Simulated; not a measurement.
`O[SiH2][SnH2][SiH3]` + `N=CCCl` → `[SiH3][SnH2][CH2]Cl` + `N=C[SiH2]O`  (formal exchange of groups at the Sn–Si bond)

Isolated molecules relaxed with PBE0-D4/def2-TZVP; ΔE leaves out vibrations. CBS: MP2 limit from def2 TZ/QZ plus the TZ coupled-cluster correction, frozen cores. DFT in def2-TZVPP. def2 core potentials past Kr. For Sn outer-core shells are correlated without core-valence functions, which leaves a few kJ/mol of doubt a bond. Each species was taken in one conformer, which may not be the lowest.

`O[SiH2][SnH2][SiH3]`:

Z-matrix (Å, degrees):
```
Si
Sn 1 2.575
O 1 1.654 2 111.8
H 1 1.484 2 110.2 3 -116.8
H 1 1.492 2 109.5 3 123.8
Si 2 2.563 1 112.1 3 61.2
H 2 1.715 1 109.3 3 -59.5
H 2 1.712 1 110.3 3 -176.5
H 3 0.958 1 117.6 2 61.0
H 6 1.487 2 109.9 1 58.8
H 6 1.487 2 111.2 1 179.1
H 6 1.487 2 109.8 1 -60.6
```

`N=CCCl`:

Cartesian coordinates in Å:
```
N 1.095 0.784 1.002
C 0.721 0.340 -0.112
C -0.548 -0.383 -0.459
Cl -1.632 -0.616 0.919
H 0.388 0.590 1.717
H 1.382 0.477 -0.975
H -0.312 -1.367 -0.869
H -1.094 0.176 -1.223
```

`[SiH3][SnH2][CH2]Cl`:

```xyz
11

Si   -0.279    0.691   -1.850
Sn   -0.671   -0.749    0.229
C     0.699   -0.081    1.767
Cl    2.334    0.122    1.086
H    -0.241    2.124   -1.456
H    -1.387    0.491   -2.822
H     1.006    0.324   -2.496
H    -0.354   -2.404   -0.053
H    -2.263   -0.598    0.846
H     0.390    0.882    2.171
H     0.767   -0.802    2.579
```

`N=C[SiH2]O`:

Cartesian coordinates in Å:
```
N 0.347 -0.524 -1.448
C -0.129 -0.894 -0.329
Si -0.199 0.479 0.973
O 0.408 1.794 0.212
H 0.377 -1.277 -2.137
H -0.465 -1.924 -0.147
H 0.612 0.095 2.159
H -1.604 0.688 1.414
H 0.652 1.563 -0.696
```

```
       level  ΔE (kJ/mol)
     ωB97X-V         28.9
HF/CBS(def2)         28.7
```

(1) What does CCSD(T)/CBS give? (Best estimate.)

Largest T1 diagnostic among the species: 0.013.

Results:

(1) The calculation gave: +24.7 kJ/mol. The listed levels differ from it by 4.2, 4.0 kJ/mol.

In def2-TZVPP, CCSD(T) changes the Hartree–Fock value by −4.7 kJ/mol (the triples alone add −0.9 kJ/mol) and MP2 changes it by −5.7 kJ/mol.

CCSD(T)/CBS has its own doubt, a few kJ/mol and more with outer-core shells, so smaller differences from it don't rank the levels.

Wall-clock times of runs on species here (8 to 12 atoms): PBE0-D4/def2-TZVPP single point (4 runs), 2.6 to 4.2 s each on 2 to 4 threads; wB97X-V/def2-TZVPP single point (4 runs), 7.5 to 9.5 s each on 2 to 4 threads; PBE0-D4/def2-TZVP relaxation (4 runs), 20 to 61 s each on 2 to 4 threads; PBE0-D4/def2-TZVP vibrational analysis (2 runs), 96 s to 2 min each on 2 threads; CCSD(T)/def2-TZVPP single point (4 runs), 54 s to 3.8 min each on 2 to 4 threads. They ran on various Arm Neoverse and Intel Xeon processors. The hosts were shared, so the times are rough. The program was a development build.
